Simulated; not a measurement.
The numbers below are computed, except where a source is named.
Species: Ar3+. Configuration: [Ne] 3s2 3p3. Code: a radial shooting solver on a logarithmic mesh with Libxc functionals. Model: non-relativistic Kohn-Sham, PBE, spin-polarised, spherical densities, point nucleus; open shells are filled with parallel spins first.

Normalised radial functions P(r) = r R(r), r in bohr:

r,2s down,2p down
0.003154,0.1254,0.0018
0.004009,0.1569,0.0029
0.005138,0.1969,0.0046
0.006531,0.2440,0.0074
0.008303,0.3002,0.0118
0.01064,0.3682,0.0189
0.01353,0.4432,0.0298
0.0172,0.5251,0.0467
0.02186,0.6094,0.0724
0.02801,0.6900,0.1126
0.03561,0.7483,0.1704
0.04527,0.7681,0.2533
0.05801,0.7224,0.3732
0.07375,0.5870,0.5286
0.09375,0.3398,0.7245
0.1192,-0.0249,0.9538
0.1527,-0.4988,1.2035
0.1942,-0.9840,1.4187
0.2468,-1.3915,1.5553
0.3163,-1.6119,1.5588
0.4021,-1.5597,1.4019
0.5111,-1.2666,1.1084
0.6498,-0.8468,0.7495
0.8327,-0.4406,0.4094
1.059,-0.1779,0.1798
1.346,-0.0516,0.0590
1.724,-0.0093,0.0127
2.192,-0.0011,0.0018
2.787,-0.0001,0.0001
3.543,0.0000,0.0000
4.54,0.0000,0.0000
5.771,0.0000,0.0000

2s down: eigenvalue -342.08 eV, 1 radial node at r = 0.117 bohr, <r> = 0.415 bohr, 90 % of the charge inside 0.648 bohr. 2p down: eigenvalue -277.17 eV, 0 radial nodes, <r> = 0.376 bohr, 90 % of the charge inside 0.622 bohr.

Run time: the run behind this needed 0.15 s on one thread (processor not recorded).
